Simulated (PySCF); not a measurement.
Here is a job for PySCF.
```python
from pyscf import gto, scf, dft

mol = gto.Mole()
mol.atom = '''
    Si   -1.70472595    0.10897919    0.27378400
    As    0.82226931   -0.03886951   -0.18862924
    H    -2.20744588   -0.82892523   -0.73390716
    H    -1.91760064    1.54067772    0.04146200
    H    -1.70838653   -0.34769080    1.67179529
    H     1.17882747   -1.33819262    0.45341921
    H     1.38588148    0.73111591    0.95901965
'''
mol.basis = '6-31g**'
mol.charge = 1
mol.spin = 1
mol.verbose = 4
mol.build()

mf = dft.UKS(mol)
mf.xc = 'm062x'
mf.kernel()
mf.analyze()
```

Problem. Predict the HOMO energy from M062X/6-31G** (PySCF).

Solution. -15.15 eV

Problem. What is the computed <S^2> (M062X/6-31G**)?

Solution. 0.755

Problem. Give the nuclear repulsion energy at the level M062X/6-31G**.

Solution. 156.4248 Eh

Problem. Give the number of basis functions at the level M062X/6-31G**.

Solution. 75

Problem. What total energy does M062X/6-31G** give?

Solution. -2527.6879 Eh

These values belong to the state on which the SCF converged, which isn't shown to be the lowest.

Problem. Roughly what does it cost on one core?

Solution. roughly 14 core-seconds.
